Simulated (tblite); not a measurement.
Compound: C₇H₈F₂.
Numbering: `[F:1][CH:2]([F:3])[C@@:4]12[C@H:5]3[CH2:6][C@@H:7]1[C@@H:8]2[CH2:9]3` (hydrogens: H10 on C2; H11 on C5; H12, H13 on C6; H14 on C7; H15 on C8; H16, H17 on C9)

Computed geometry: GFN2-xTB, gas phase.

(1) List the bond lengths, angles and torsions at this level.

Results:

(1) 
```csv
bond,length (pm)
"F1–C2, C2–F3",136.2
C2–C4,148.0
C4–C5,155.9
"C5–C6, C5–C9",153.6
"C6–C7, C8–C9",151.7
C7–C8,151.7
"C4–C7, C4–C8",150.5
C2–H10,110.4
C5–H11,108.3
"C6–H12, C9–H16",108.7
"C6–H13, C9–H17",109.0
"C7–H14, C8–H15",107.7
```

Bonds in one row agree within 1 pm and their mean is given. A selection of angles:
```csv
angle,degrees
F1–C2–F3,105.4
F1–C2–C4,111.8
F1–C2–H10,107.5
C4–C2–H10,112.6
C2–C4–C5,134.2
C2–C4–C7,132.2
C5–C4–C7,85.5
C7–C4–C8,60.5
C4–C5–C6,88.8
C4–C5–H11,125.5
C6–C5–C9,103.0
C6–C5–H11,121.2
C5–C6–C7,85.9
C5–C6–H12,112.7
C5–C6–H13,116.7
C7–C6–H12,111.8
C7–C6–H13,117.7
H12–C6–H13,110.1
C6–C7–C8,107.0
C6–C7–H14,127.1
C8–C7–H14,122.4
C4–C7–C6,91.6
C4–C7–C8,59.7
C4–C7–H14,127.8
```

Dihedral angles: F1–C2–C4–C5 -59° (synclinal); C2–C4–C5–C6 128° (anticlinal); C4–C5–C6–C7 21° (synperiplanar); C5–C6–C7–C8 37° (synclinal); C6–C7–C8–C9 0° (synperiplanar); C7–C8–C9–C5 -37° (synclinal); C2–C4–C7–C6 -129° (anticlinal); C2–C4–C8–C7 -122° (anticlinal); C4–C5–C9–C8 -21° (synperiplanar).

The C–C distances run from 1.480 Å (C2–C4, drawn single) to 1.559 Å (C4–C5, drawn single), a spread of 0.079 Å. The 3-membered ring C4–C7–C8 has internal angles of 59.7° to 60.5°. The 4-membered ring C4–C5–C6–C7 has internal angles of 85.5° to 91.6° (sum 352°, against 360° for a flat polygon); it is puckered, 0.14 Å rms from its mean plane, widest ring torsion 22°. The 4-membered ring C4–C5–C9–C8 has internal angles of 85.5° to 91.6° (sum 352°, against 360° for a flat polygon); it is puckered, 0.14 Å rms from its mean plane, widest ring torsion 22°. Of the pairs four or more bonds apart, H13···H17 is among the closest relative to their van der Waals radii: 2.42 Å, 101 % of the sum of Bondi's values.

Point group: Cs (every atom within 0.08 Å of its image). Its GFN2-xTB frequencies are all real (lowest 42 cm⁻¹). One conformer, not necessarily the lowest.

On Intel Xeon Platinum 8488C, one thread, shared host with 192 logical CPUs at a one-minute load of 68, this took 0.23 s. These figures are those of the optimisation.
